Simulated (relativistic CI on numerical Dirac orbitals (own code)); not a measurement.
Sensitivity of the levels of Th31+ to α and to the nuclear radius

Method of calculation: Dirac-Coulomb-Breit CI, separate exchange-only KLI orbitals for each configuration, derivatives by finite differences, unscaled Slater integrals, QED left out (own radial code, finite nucleus).

Configurations in the expansion (outside the closed core [Ar] 3d10 4s2): 4p6.4d10.4f13, 4p6.4d10.4f12.5s, 4p6.4d9.4f14, 4p6.4d10.4f11.5s2, 4p6.4d10.4f12.5p, 4p6.4d10.4f12.5d, 4p5.4d10.4f14, 4p6.4d9.4f12.5s2. Levels of other configurations are missing.

With x = (α/α₀)² − 1 an excitation energy changes as ω = ω₀ + qx; K = 2q/ω₀ is the relative enhancement. Terms are leading LS components, so labels can repeat. The field-shift factor is F = δν/δ⟨r²⟩ for the transition from the lowest level.

Lowest level 4p6.4d10.4f13 2F°_7/2.

```tsv
Level	ω₀ (cm⁻¹)	q (cm⁻¹)	F (GHz/fm²)
4p6.4d10.4f13 2F°_5/2	79625	73550	7.68
4p6.4d10.4f12.5s 4H_13/2	1163072	-1.185e+06	3050
4p6.4d10.4f12.5s 2H_11/2	1175438	-1.18e+06	3040
4p6.4d10.4f12.5s 4F_9/2	1179034	-1.186e+06	3050
4p6.4d10.4f12.5s 2G_7/2	1186756	-1.182e+06	3040
4p6.4d10.4f12.5s 2D_5/2	1224399	-1.179e+06	3040
4p6.4d10.4f12.5s 2D_3/2	1224692	-1.175e+06	3040
4p6.4d10.4f12.5s 4H_9/2	1243983	-1.11e+06	3050
4p6.4d10.4f12.5s 4H_11/2	1244561	-1.111e+06	3050
4p6.4d10.4f12.5s 4F_7/2	1256360	-1.11e+06	3060
4p6.4d10.4f12.5s 2G_9/2	1260515	-1.109e+06	3050
4p6.4d10.4f12.5s 4F_5/2	1265187	-1.11e+06	3050
4p6.4d10.4f12.5s 2F_7/2	1266679	-1.107e+06	3050
```

At this charge energies of transitions that change n are usually good to better than 1 %, and those within a shell (Δn = 0) to a few per cent.

Q: Which transition from the lowest level has the largest |K|?

A: 4p6.4d10.4f12.5s 4H_13/2 at 1163072 cm⁻¹, K = -2.04.
